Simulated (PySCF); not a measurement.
A PySCF script (with the pyscf-properties extension) for the NMR shieldings of SMILES C(/C=C)=C\S(C)(=O)=O, C5H8O2S, on a GFN2-xTB geometry:

```python
import basis_set_exchange as bse
import numpy as np
from pyscf import gto, dft
from pyscf.prop import nmr

atoms = """
C     3.280325   -0.408912    0.463807
C     2.061737   -0.227570    0.963469
C     0.935474    0.178327    0.153985
C    -0.296141    0.384306    0.602612
S    -1.571348    0.890905   -0.539724
C    -2.618172   -0.589802   -0.671702
O    -0.975453    1.139971   -1.824251
O    -2.348061    1.938701    0.065224
H     3.486693   -0.258009   -0.583006
H     4.110010   -0.710437    1.079288
H     1.868178   -0.379606    2.016930
H     1.110409    0.329435   -0.903715
H    -0.611203    0.301110    1.627429
H    -3.031958   -0.802305    0.305277
H    -3.409235   -0.374900   -1.379292
H    -1.998854   -1.402272   -1.028696
"""
names = dict.fromkeys(["C", "S", "O", "H"], "pcSseg-1")
basis = {el: gto.basis.parse(bse.get_basis(n, elements=[el], fmt="nwchem")) for el, n in names.items()}
mol = gto.M(atom=atoms, basis=basis, charge=0, verbose=0)
mf = dft.RKS(mol, xc="PBE0")
mf.grids.level = 2
mf.grids.alignment = dft.numint.BLKSIZE   # the property module wants whole blocks of grid points
mf.conv_tol = 1e-9
mf.kernel()

calc = nmr.RKS(mf)   # GIAO
C = mf.mo_coeff
Co = C[:, mf.mo_occ > 0]
resp = mf.gen_response(singlet=True, hermi=2)
def vind(x):   # induced exchange potential for any number of trial vectors
    d = np.einsum("pi,xij,qj->xpq", C, 2 * x.reshape(-1, C.shape[1], Co.shape[1]), Co, optimize=True)
    return np.einsum("xpq,pi,qj->xij", resp(d - d.transpose(0, 2, 1)), C, Co, optimize=True).ravel()
mo1, _ = nmr.rhf.solve_mo1(calc, with_cphf=vind)
sigma = calc.kernel(mo1)
for i, s in enumerate(sigma):   # ppm
    w = np.linalg.eigvalsh((s + s.T) / 2)
    print("%2d %-2s iso %8.1f  s11 %8.1f  s22 %8.1f  s33 %8.1f" % (i, mol.atom_pure_symbol(i), w.mean(), *w))
```

Question: What does it print?

Answer: 
```
 0 C  iso     49.9  s11    -62.9  s22     51.4  s33    161.3
 1 C  iso     46.2  s11    -67.3  s22     48.4  s33    157.5
 2 C  iso     36.7  s11    -69.4  s22     27.1  s33    152.5
 3 C  iso     45.9  s11    -38.4  s22     64.8  s33    111.3
 4 S  iso    216.4  s11     57.5  s22    205.9  s33    385.8
 5 C  iso    137.1  s11    108.5  s22    116.5  s33    186.5
 6 O  iso    140.4  s11     88.8  s22    126.4  s33    206.2
 7 O  iso    122.4  s11     65.3  s22    101.8  s33    200.2
 8 H  iso     25.6  s11     22.3  s22     25.1  s33     29.5
 9 H  iso     25.7  s11     23.1  s22     25.1  s33     28.8
10 H  iso     25.0  s11     23.0  s22     23.3  s33     28.6
11 H  iso     24.4  s11     20.3  s22     22.7  s33     30.3
12 H  iso     25.5  s11     23.2  s22     24.6  s33     28.6
13 H  iso     29.1  s11     26.4  s22     27.5  s33     33.6
14 H  iso     28.8  s11     26.2  s22     26.6  s33     33.5
15 H  iso     29.5  s11     26.5  s22     28.2  s33     33.7
```

These numbers come from an equivalent density-fitted implementation of the same equations, which agrees with the script to about 0.01 ppm for H and up to a few tenths of a ppm for heavy atoms, so last digits may differ.

Question: Turn these shieldings into chemical shifts. δ = σ(ref) − σ, references computed at the same level: TMS for 13C (σ = 186.93 ppm) and 1H (σ = 31.72 ppm); 33S (σ = 503.73 ppm) against CS2; 17O (σ = 336.08 ppm) against H2O.

Answer: Averaging equivalent atoms: C 2: 150.2; C 3: 141.0; C 1: 140.7; C 0: 137.0; C 5: 49.8; S 4: 287; O 6/7: 204.6; H 11: 7.28; H 10: 6.73; H 12: 6.27; H 8: 6.11; H 9: 6.03; H 13/14/15: 2.58 ppm. Experimental scales use liquid or dissolved standards, which lie at an offset from isolated H2O (liquid H2O: subtract about 36 ppm).

Size and cost of the density-fitted run: 183 basis functions, 27 s wall time on 1 thread of an Arm Neoverse V1, shared host.
